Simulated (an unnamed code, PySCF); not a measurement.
FIn, charge -1, doublet, at a GFN2-xTB geometry (such geometries of metal compounds can be far from the true shape) (a state made from the parent by changing its charge; the spin is typed, not shown lowest) (all electrons, no relativity) (a gas-phase anion, which may not be bound at this level). Base run: CASSCF(5,4)/STO-3G run with PySCF.

The PySCF input:
```python
from pyscf import gto, scf, mcscf
import numpy

mol = gto.Mole()
mol.atom = '''
    In   -0.000000   -0.000000   -0.359014
    F     0.000000    0.000000    1.954633
'''
mol.basis = 'sto-3g'
mol.charge = -1
mol.spin = 1
mol.verbose = 4
mol.build()

mf = scf.ROHF(mol)
mf.kernel()
mc = mcscf.CASSCF(mf, 4, 5)
mc.fix_spin_(ss=0.75)
mc.kernel()
occ = numpy.linalg.eigvalsh(mc.fcisolver.make_rdm1(mc.ci, mc.ncas, mc.nelecas))[::-1]
ss = mc.fcisolver.spin_square(mc.ci, mc.ncas, mc.nelecas)[0]
print('natural occupations', occ.round(4), ' <S^2>', round(ss, 4))
```

Programs used: unnamed code, PySCF; a row that names a program was run with it.

Each row names what was changed in the base input (with any setting that the change needs).

```
change                                                ΔE vs base (mEh)       natural occupations  <S^2> of the state        outcome
----------------------------------------------------  ----------------  ------------------------  ------------------  -------------
base                                                             0.000       2.00 1.95 1.00 0.05                0.75      converged
active space = 9 electrons, 7 orbitals                               ?                         ?                0.75      converged
conv_tol = 1e-5                                                  0.007       2.00 1.95 1.00 0.06                0.75      converged
fix_spin_ = off                                                  0.000       2.00 1.95 1.00 0.05                0.75      converged
code = unnamed; correction = SC-NEVPT2, all electrons           -28.843                         -                   -      converged
orbitals = fixed (CASCI)                                             ?                         ?                0.75      converged
active space = 3 electrons, 4 orbitals                         -15.463       1.92 1.00 0.08 0.00                0.75      converged
active space = 7 electrons, 5 orbitals                          -0.168  2.00 2.00 1.95 1.00 0.05                0.75      converged
solver = newton                                                      -                         -                   -  not converged
code = unnamed                                                        ?                         -                   -      converged
state_average = 2 states                                         0.086                         -                   -      converged
```

**Question.** What belongs in the gaps?

**Answer.** 
- active space = 9 electrons, 7 orbitals, ΔE vs base (mEh): -39.758
- active space = 9 electrons, 7 orbitals, natural occupations: 1.99 1.98 1.96 1.91 1.01 0.09 0.07
- orbitals = fixed (CASCI), ΔE vs base (mEh): 8.339
- orbitals = fixed (CASCI), natural occupations: 2.00 1.98 1.00 0.02
- code = unnamed, ΔE vs base (mEh): -17.861

Active orbitals are taken around the Fermi level unless the row says otherwise; CASSCF can end in different local minima, and two programs can end on different orbitals. State-averaged rows give the lowest state.

Open shells are given as the SCF converged; they aren't shown to be the lowest states, and a large step between rows can be another state.

A gas-phase anion may not be bound at this level; its values then depend on the basis.
